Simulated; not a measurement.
Polarisability of the curium ion Cm5+, [Rn] 5f5, at imaginary frequency. All-electron calculation, scalar-relativistic Kohn-Sham, LB94 model potential, spin-polarised, spherical densities, finite nucleus; open shells are filled with parallel spins first (spin-orbit coupling, left out, can overturn this in heavy ions); Fermi nuclear charge, rms radius 5.8153 fm. Program: a radial shooting solver on a logarithmic mesh with Libxc functionals. Response by self-consistent Sternheimer equations with the Hartree and adiabatic LDA kernel, the relativistic mass of each level held fixed and spin-orbit coupling left out.

| w (hartree) | alpha1(iw) (bohr^3) |
|---|---|
| 0.00266 | 5.232 |
| 0.0143 | 5.232 |
| 0.0360 | 5.228 |
| 0.0697 | 5.218 |
| 0.118 | 5.192 |
| 0.186 | 5.134 |
| 0.280 | 5.019 |
| 0.413 | 4.803 |
| 0.605 | 4.427 |
| 0.892 | 3.826 |
| 1.35 | 2.980 |
| 2.12 | 1.995 |
| 3.59 | 1.092 |
| 6.94 | 0.4411 |
| 17.5 | 0.1035 |

Static values: alpha1 = 5.232 bohr^3 (0.7753 angstrom^3; uncoupled 9.787). C6 = 33.63, triple-dipole C9 = 123.9 atomic units. One-pole (London) frequency 4 C6 / (3 alpha1^2) = 1.638 hartree, against 2.668 for minus the highest occupied eigenvalue.

Timing: the calculation behind this took 2.4 s of wall time on one thread (processor not recorded).
